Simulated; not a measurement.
Two structures of CH$_{9}$NSSi, singlet, reached by relaxing down either side of one saddle point (PBE0-D4/def2-TZVP). Energies are electronic, without zero-point energy. Basis: def2-TZVPP and def2-QZVPP; cores frozen in the correlated methods. Extrapolation: Hartree–Fock as exp(−7.88 √X), correlation as X^−2.97. First:

Si1  (-0.990, -0.310, 0.558)
S2  (0.087, -2.075, -0.032)
H3  (-2.031, -0.793, 1.512)
H4  (-1.698, 0.283, -0.604)
C5  (0.089, 0.942, 1.418)
H6  (1.914, 0.024, -1.842)
N7  (0.938, 0.296, -1.854)
H8  (-0.586, -2.888, 0.798)
H9  (0.891, 1.265, 0.754)
H10  (-0.502, 1.815, 1.709)
H11  (0.531, 0.508, 2.318)
H12  (0.469, -0.308, -2.518)
H13  (0.888, 1.240, -2.216)
(Å)

Second:

```tsv
atom	x (Å)	y (Å)	z (Å)
Si1	-0.9679	0.6581	-0.1976
S2	1.6432	-2.5491	0.2444
H3	-1.8873	-0.4719	0.1061
H4	-1.8148	1.8300	-0.5759
C5	0.0882	1.1098	1.2656
H6	1.0846	-1.5718	-0.5113
N7	0.0631	0.0951	-1.4796
H8	0.4512	-3.1021	0.5140
H9	0.7767	1.9218	1.0160
H10	-0.5344	1.4487	2.0972
H11	0.6752	0.2498	1.5961
H12	-0.3781	-0.3292	-2.2827
H13	0.8005	0.7106	-1.7925
```

(1) Which bonds change from the first to the second?

(2) Give the saddle point's structure and its height above each. (An estimate is asked for; the value comes from the calculation.)

T1 diagnostic: at most 0.011.

## Answers

(1) CH₆SSi ([CH3][SiH2][SH]) + NH₃ → CH₇NSi ([CH3][SiH2][NH2]) + H₂S; bonds formed: Si1–N7, S2–H6; bonds broken: Si1–S2, H6–N7.

(2) The calculation gives: 103.9 kJ/mol above the first and 89.7 kJ/mol above the second (CCSD(T) at an estimated basis limit (MP2 extrapolated from triple and quadruple zeta, plus CCSD(T) − MP2 in triple zeta)).
Si1  (-0.782, 0.226, 0.027)
S2  (1.114, -1.882, 0.517)
H3  (-1.712, -0.898, 0.244)
H4  (-1.648, 1.302, -0.578)
C5  (0.151, 1.060, 1.401)
H6  (0.868, -0.858, -1.106)
N7  (0.227, -0.068, -1.523)
H8  (0.307, -2.879, 0.122)
H9  (1.184, 1.249, 1.098)
H10  (-0.315, 2.012, 1.665)
H11  (0.193, 0.401, 2.268)
H12  (-0.332, -0.413, -2.298)
H13  (0.745, 0.748, -1.837)
(Å)

Labels in which every atom is bracketed show which atoms are joined, not bond orders.

For scale, one of the runs: CCSD(T)/def2-TZVPP, 272 basis functions, launched by `dft run in.yaml --threads 8 --pin off --events-out ev --progress --plain --max-ram 19148MiB`. The run took 26 s on 8 CPU threads of an AMD EPYC 9R45 (shared host), with 6.9 GiB of host memory at its peak.
